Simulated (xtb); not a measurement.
The xtb input:
```
$ xtb mol.xyz --gfn 2 --chrg 1 --opt vtight --json

# file mol.xyz
6

C      0.07565871    -0.10470393    -0.93373578
C      0.12385201    -0.06320577     0.37122245
H      0.08206758     0.82102119    -1.49179513
H      0.17210065    -1.00769907    -1.46867437
O      0.12252002    -0.04032576     1.51019626
H     -0.51553575     0.29184944     2.16394523
```

What does this run give for the HOMO-LUMO gap, total energy at the end of the optimisation?


The HOMO-LUMO gap is 4.30 eV and the total energy at the end of the optimisation is -9.333230 Ha.
